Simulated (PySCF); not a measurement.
Labels have come off several samples. The candidates:

A. SMILES C1=CPC=CC1C=C
B. `C1=CP=C(C)C(C)=C1`
C. `c1([SiH3])c(C#N)nncn1`

Spectrum 1. ¹H NMR (300 MHz, computed): δ 9.87 (s, 1H), 4.71 (s, 3H). ¹³C{¹H} NMR (computed): δ 173.6 (C), 155.3 (CH), 150.9 (C), 121.4 (C).

Spectrum 2. ¹H NMR (300 MHz, computed): δ 6.70 (m, 2H), 6.53 (m, 2H), 5.70 (m, 1H), 5.26 (m, 1H), 5.01 (m, 1H), 4.62 (m, 1H), 3.68 (m, 1H). ¹³C{¹H} NMR (computed): δ 141.9 (CH), 140.9 (CH), 131.2 (CH), 117.9 (CH2), 50.5 (CH).

Spectrum 3. ¹H NMR (300 MHz, computed): δ 8.95 (m, 1H), 7.99 (m, 1H), 7.62 (m, 1H), 2.77 (m, 3H), 2.50 (s, 3H). ¹³C{¹H} NMR (computed): δ 177.8 (C), 163.7 (CH), 146.8 (C), 137.3 (CH), 136.9 (CH), 26.7 (CH3), 25.3 (CH3).

- σ from GIAO-PBE0/pcSseg-1
- GFN2-xTB structure
- code: PySCF
- averaged over atoms made equivalent by symmetry, fast rotation or ring inversion, non-relativistic Hamiltonian, a single conformation, no solvent model

Chemical shifts δ = σref − σ; ¹H (31.72 ppm) and ¹³C (186.93 ppm) vs TMS, all at this level. Splittings of carbon signals by F and P are missing where no couplings were computed. Where no couplings were computed, multiplicities follow the n + 1 count of equivalent neighbours, and m marks all less simple cases (inequivalent or close neighbours, rings, F or P nearby). Shifts are as computed. Against solution values, carbons near 30 ppm lie about +3 ppm off and those near 130 ppm about +5 ppm. Of 1211 compounds with measured shifts, 218 miss one by over three times the rms of a fit or turn the order of signals round; such compounds aren't used in these exercises.

Match each spectrum to its structure.

Answers

1–C, 2–A, 3–B.

- Spectrum 1 (C): 4 ¹³C signals; δC 121.4 is a nitrile carbon; δH 9.87 is the hydrogen on an aromatic CH between two ring heteroatoms.
- Spectrum 2 (A): 5 ¹³C signals; δC 141.9 is an alkene CH; δC 140.9 is an alkene CH.
- Spectrum 3 (B): 7 ¹³C signals; δC 137.3 is an aromatic CH; δC 136.9 is an aromatic CH.

Run times: 3 timed runs behind this (PBE0/pcSseg-1 NMR shielding; inputs of 13 to 17 atoms) took 43 to 87 s of wall time each, on one thread of Arm Neoverse N1 (where recorded). Some hosts were shared with other jobs.
